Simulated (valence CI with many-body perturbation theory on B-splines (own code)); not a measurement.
E1 transitions of Bh74+

Computed by configuration interaction combined with many-body perturbation theory (CI+MBPT): five valence electrons over a frozen Dirac-Fock core [Ar] 3d10, radial functions for each j: 11 s, 11 p, 10 d, 8 f, 5 g, 2 h, with the one-electron correlation potential Σ1 (screened to all orders), the two-electron term Σ2, the three-electron term Σ3, Breit, model QED; selected single and double excitations, second order for the rest, scaled by the run's own slope (own B-spline code, finite nucleus).

No measured spectrum was set against this ion. As an estimate, large intervals hold to a few tenths of a per cent, small ones and those within an open d or f shell to about a per cent. Among the levels kept, up to 2200 cm⁻¹ of a level comes from second order outside the variational space, and about a tenth of that is noise between levels of different J, which matters for small intervals.

Lines 51 to 100 of 580 in falling wavelength, among levels below 144.61 Ry, chosen from the strongest by gf and those to the six lowest levels. Wavelengths and rates use the calculated energies. Electric multipoles are in the length gauge, E1 and E2 with the static RPA response of the core. Weak lines are less certain than strong ones. Lines between different terms over intervals too small for the method are left out, as are lines whose strength nearly cancels. The highest levels of a list are the least certain.

Levels are named by their leading jj configuration (3d3/2^4 stands for four electrons in 3d with j = 3/2), which in mixed levels can hold well under half, so a name can repeat and another be missing. Letters in brackets count levels of one name in rising energy.

| λ vac (nm) | Upper | Lower | A (s⁻¹) | S (a.u.) with core polarisation | S without |
| --- | --- | --- | --- | --- | --- |
| 6.097 | (4s 4p1/2 4p3/2^2 4d3/2) J=7/2 [c] | (4s^2 4p3/2^2 4d3/2) J=7/2 | 4.79e+10 | 4.28e-02 | 4.50e-02 |
| 6.058 | (4s 4p1/2^2 4p3/2 4d5/2) J=3/2 [b] | (4s^2 4p1/2 4p3/2 4d5/2) J=3/2 [b] | 5.90e+10 | 2.59e-02 | 2.72e-02 |
| 6.038 | (4s 4p1/2^2 4d5/2^2) J=3/2 | (4s^2 4p1/2 4d5/2^2) J=5/2 | 9.27e+10 | 4.03e-02 | 4.23e-02 |
| 6.015 | (4s 4p1/2^2 4p3/2 4d5/2) J=3/2 [a] | (4s^2 4p1/2 4p3/2 4d5/2) J=5/2 [a] | 7.57e+10 | 3.25e-02 | 3.41e-02 |
| 6.000 | (4s 4p1/2^2 4d3/2 4f5/2) J=9/2 | (4s^2 4p1/2 4d3/2 4f5/2) J=9/2 | 3.66e+10 | 3.90e-02 | 4.09e-02 |
| 5.953 | (4s 4p1/2^2 4p3/2 4f7/2) J=5/2 [b] | (4s^2 4p1/2 4p3/2 4f7/2) J=3/2 | 7.18e+10 | 4.48e-02 | 4.69e-02 |
| 5.949 | (4s 4p1/2^2 4d3/2 4d5/2) J=7/2 [b] | (4s^2 4p1/2 4d3/2 4d5/2) J=9/2 | 7.70e+10 | 6.40e-02 | 6.71e-02 |
| 5.946 | (4s 4p1/2^2 4d5/2^2) J=7/2 | (4s^2 4p1/2 4d5/2^2) J=9/2 | 9.33e+10 | 7.74e-02 | 8.12e-02 |
| 5.930 | (4s 4p1/2^2 4p3/2 4d5/2) J=7/2 [a] | (4s^2 4p1/2 4p3/2 4d5/2) J=9/2 | 3.44e+10 | 2.84e-02 | 2.98e-02 |
| 5.908 | (4s 4p1/2^2 4p3/2^2) J=3/2 | (4s^2 4p1/2^2 4f5/2) J=5/2 | 3.52e+10 | 1.43e-02 | 1.50e-02 |
| 5.898 | (4s 4p1/2^2 4p3/2 4f7/2) J=5/2 [b] | (4s^2 4p1/2 4p3/2 4f7/2) J=5/2 [b] | 6.39e+10 | 3.89e-02 | 4.07e-02 |
| 5.873 | (4s 4p1/2^2 4d5/2^2) J=7/2 | (4s^2 4p1/2 4d5/2^2) J=7/2 | 3.34e+10 | 2.67e-02 | 2.80e-02 |
| 5.834 | (4s 4p1/2^2 4p3/2 4f7/2) J=7/2 [b] | (4s^2 4p1/2 4p3/2 4f7/2) J=9/2 [b] | 7.57e+10 | 5.94e-02 | 6.22e-02 |
| 5.826 | (4s 4p1/2^2 4p3/2 4f5/2) J=7/2 [b] | (4s^2 4p1/2 4p3/2 4f5/2) J=9/2 | 9.73e+10 | 7.60e-02 | 7.96e-02 |
| 5.816 | (4s 4p1/2^2 4p3/2 4d5/2) J=5/2 [b] | (4s^2 4p1/2 4p3/2 4d5/2) J=7/2 [b] | 1.02e+11 | 5.95e-02 | 6.24e-02 |
| 5.796 | (4s 4p1/2^2 4p3/2 4f7/2) J=7/2 [b] | (4s^2 4p1/2 4p3/2 4f7/2) J=7/2 [b] | 4.48e+10 | 3.45e-02 | 3.61e-02 |
| 5.766 | (4s 4p1/2^2 4p3/2 4f7/2) J=9/2 [b] | (4s^2 4p1/2 4p3/2 4f7/2) J=11/2 | 1.01e+11 | 9.53e-02 | 9.99e-02 |
| 5.736 | (4s 4p1/2^2 4d3/2 4d5/2) J=5/2 [b] | (4s^2 4p1/2 4d3/2 4d5/2) J=7/2 [a] | 5.08e+10 | 2.84e-02 | 2.98e-02 |
| 5.734 | (4p1/2^2 4p3/2^3) J=3/2 | (4s 4p1/2 4p3/2^3) J=5/2 | 7.72e+10 | 2.87e-02 | 3.02e-02 |
| 5.731 | (4s 4p1/2^2 4p3/2 4f5/2) J=3/2 [b] | (4s^2 4p1/2 4p3/2 4f5/2) J=3/2 [b] | 6.76e+10 | 2.51e-02 | 2.63e-02 |
| 5.693 | (4s 4p1/2^2 4p3/2 4f7/2) J=7/2 [b] | (4s^2 4p1/2 4p3/2 4f7/2) J=5/2 [a] | 3.36e+10 | 2.45e-02 | 2.56e-02 |
| 5.643 | (4s 4p1/2^2 4p3/2 4d5/2) J=7/2 [b] | (4s^2 4p1/2 4p3/2 4d5/2) J=9/2 | 7.38e+10 | 5.24e-02 | 5.49e-02 |
| 5.632 | (4s 4p1/2^2 4p3/2 4d3/2) J=5/2 [b] | (4s^2 4p1/2 4p3/2 4d3/2) J=7/2 | 1.11e+11 | 5.86e-02 | 6.14e-02 |
| 5.623 | (4s 4p1/2^2 4p3/2^2) J=3/2 | (4s^2 4p1/2 4p3/2^2) J=5/2 | 8.11e+10 | 2.85e-02 | 2.99e-02 |
| 5.616 | (4s 4p1/2^2 4p3/2 4f5/2) J=5/2 [b] | (4s^2 4p1/2 4p3/2 4f5/2) J=7/2 [a] | 4.78e+10 | 2.51e-02 | 2.63e-02 |
| 5.585 | (4s 4p1/2^2 4p3/2 4f7/2) J=9/2 [b] | (4s^2 4p1/2 4p3/2 4f7/2) J=9/2 [a] | 3.56e+10 | 3.06e-02 | 3.21e-02 |
| 5.497 | (4s 4p1/2^2 4p3/2^2) J=3/2 | (4s^2 4p1/2 4p3/2^2) J=3/2 | 3.92e+10 | 1.29e-02 | 1.35e-02 |
| 5.489 | (4s 4p1/2 4p3/2^2 4d3/2) J=5/2 [e] | (4s^2 4p3/2^2 4d3/2) J=7/2 | 7.98e+10 | 3.91e-02 | 4.10e-02 |
| 5.401 | (4s 4p1/2^2 4p3/2 4d5/2) J=7/2 [b] | (4s^2 4p1/2 4p3/2 4d5/2) J=7/2 [a] | 3.49e+10 | 2.17e-02 | 2.28e-02 |
| 4.858 | (4s 4p1/2^2 4d3/2 4f7/2) J=9/2 | (4s 4p1/2^2 4p3/2 4f7/2) J=7/2 [b] | 3.63e+10 | 2.06e-02 | 2.14e-02 |
| 4.759 | (4s^2 4p1/2 4p3/2 4d3/2) J=5/2 [a] | (4s^2 4p1/2^2 4f5/2) J=5/2 | 1.30e+10 | 4.16e-03 | 4.33e-03 |
| 4.726 | (4s^2 4p1/2 4p3/2 4d3/2) J=3/2 [a] | (4s^2 4p1/2^2 4f5/2) J=5/2 | 1.22e+10 | 2.54e-03 | 2.64e-03 |
| 4.596 | (4s^2 4p1/2 4p3/2 4d3/2) J=7/2 | (4s^2 4p1/2^2 4f5/2) J=5/2 | 6.60e+09 | 2.53e-03 | 2.64e-03 |
| 4.572 | (4s^2 4p1/2 4p3/2 4d3/2) J=5/2 [a] | (4s^2 4p1/2 4p3/2^2) J=5/2 | 2.83e+10 | 8.01e-03 | 8.34e-03 |
| 4.542 | (4s^2 4p1/2 4p3/2 4d3/2) J=3/2 [a] | (4s^2 4p1/2 4p3/2^2) J=5/2 | 3.08e+10 | 5.71e-03 | 5.94e-03 |
| 4.472 | (4s^2 4p1/2 4d3/2 4f7/2) J=11/2 | (4s^2 4p1/2 4p3/2 4f7/2) J=11/2 | 5.51e+10 | 2.92e-02 | 3.04e-02 |
| 4.459 | (4s^2 4p1/2 4p3/2 4d3/2) J=3/2 [a] | (4s^2 4p1/2 4p3/2^2) J=3/2 | 2.41e+10 | 4.22e-03 | 4.38e-03 |
| 4.459 | (4s^2 4p1/2 4p3/2 4d3/2) J=1/2 [a] | (4s^2 4p1/2 4p3/2^2) J=3/2 | 2.89e+10 | 2.53e-03 | 2.63e-03 |
| 4.451 | (4s^2 4p1/2^2 4d3/2) J=3/2 | (4s^2 4p1/2^2 4p3/2) J=3/2 | 6.90e+10 | 1.20e-02 | 1.25e-02 |
| 4.421 | (4s^2 4p1/2 4p3/2 4d3/2) J=7/2 | (4s^2 4p1/2 4p3/2^2) J=5/2 | 6.94e+09 | 2.37e-03 | 2.46e-03 |
| 4.406 | (4s 4p1/2^2 4d3/2 4d5/2) J=7/2 [b] | (4s 4p1/2^2 4p3/2 4d5/2) J=7/2 [a] | 5.50e+10 | 1.86e-02 | 1.93e-02 |
| 4.396 | (4s^2 4p1/2 4d3/2 4d5/2) J=9/2 | (4s^2 4p1/2 4p3/2 4d5/2) J=9/2 | 6.97e+10 | 2.92e-02 | 3.04e-02 |
| 4.333 | (4s^2 4p1/2 4d3/2 4f5/2) J=9/2 | (4s^2 4p1/2 4d3/2 4d5/2) J=9/2 | 5.91e+10 | 2.37e-02 | 2.46e-02 |
| 4.254 | (4s^2 4p1/2 4p3/2^2) J=5/2 | (4s^2 4p1/2^2 4d5/2) J=5/2 | 6.20e+09 | 1.41e-03 | 1.46e-03 |
| 4.202 | (4s^2 4p1/2 4p3/2 4d3/2) J=5/2 [b] | (4s^2 4p1/2^2 4f5/2) J=5/2 | 3.18e+09 | 6.98e-04 | 7.29e-04 |
| 4.186 | (4s 4p1/2^2 4d3/2 4d5/2) J=9/2 | (4s 4p1/2^2 4p3/2 4d5/2) J=9/2 | 8.67e+10 | 3.14e-02 | 3.26e-02 |
| 4.104 | (4s^2 4p1/2^2 4f5/2) J=5/2 | (4s^2 4p1/2^2 4d5/2) J=5/2 | 2.00e+10 | 4.10e-03 | 4.25e-03 |
| 4.055 | (4s^2 4p1/2 4p3/2 4d3/2) J=5/2 [b] | (4s^2 4p1/2 4p3/2^2) J=5/2 | 5.07e+09 | 1.00e-03 | 1.05e-03 |
| 3.999 | (4s^2 4p1/2 4p3/2 4d3/2) J=3/2 [b] | (4s^2 4p1/2 4p3/2^2) J=5/2 | 6.28e+09 | 7.93e-04 | 8.13e-04 |
| 3.992 | (4s^2 4p1/2 4d3/2 4f7/2) J=9/2 [b] | (4s^2 4p1/2 4p3/2 4f7/2) J=7/2 [a] | 5.38e+10 | 1.69e-02 | 1.75e-02 |

The calculation behind this took 3.5 min of wall time on one thread of Intel Xeon 6975P-C (Granite Rapids). The host was shared with other jobs, which can slow a run.
